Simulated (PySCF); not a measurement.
Al(H)2(Me)(SH2) (CH7AlS), SMILES S.[CH3][AlH2] (of its parts, which are bonded in the computed structure), neutral, multiplicity 1.

The structure is a stationary point at B3LYP-D3(BJ)/def2-SVP.

All values below come from PySCF with CAM-B3LYP/def2-TZVPD.

Gas-phase values at a fixed geometry.

```yaml
total_energy: -682.95618 hartree
point_group: Cs
highest_occupied_level: -8.90 eV
lowest_empty_level: -0.06 eV
orbital_gap: 8.84 eV
dipole_moment: 0.711 e·Å
quadrupole, principal values (traceless, Buckingham form, about the centre of nuclear charge): -4.64, -0.58, 5.22 D·Å
mean_static_polarisability: 69.1 bohr³ (10.24 Å³)
polarisability_principal_values: 63.1, 68.6, 75.6 bohr³
```
